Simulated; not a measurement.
Reactions of C2H8N2, SMILES `NCCN`.

Computed with an electronic-structure code on PBE0-D4/def2-TZVP structures; ΔE is electronic, products minus reactants. CBS: MP2 limit from def2 TZ/QZ plus the TZ coupled-cluster correction, frozen cores. This one scheme is used for every species. Each species was taken in one conformer, which may not be the lowest.

Order these by ΔE at CCSD(T)/CBS, lowest first. (Estimate.)
A. `NCCN` + H₂ → `CCN` + NH₃
B. `NCCN` + CH₃NH₂ → `CNCCN` + NH₃
C. `NCCN` + H₂S → `NCS` + CH₃NH₂
D. `NCCN` + `N=C[SiH3]` → `NC/N=C/[SiH3]` + CH₃NH₂
E. `NCCN` + `CBO` → `CBOCN` + CH₃NH₂

A (-94.9 kJ/mol), B (-19.3 kJ/mol), D (+13.1 kJ/mol), C (+25.0 kJ/mol), E (+39.3 kJ/mol).

Largest T1 diagnostic: 0.012, for `N=C[SiH3]`.

Wall-clock times of runs on species here: PBE0-D4/def2-TZVP vibrational analysis (10 runs), 0.15 s to 2.6 min each. They ran on 2 to 4 threads of various AMD EPYC and Arm Neoverse processors (where recorded). Some shared hosts; development build.
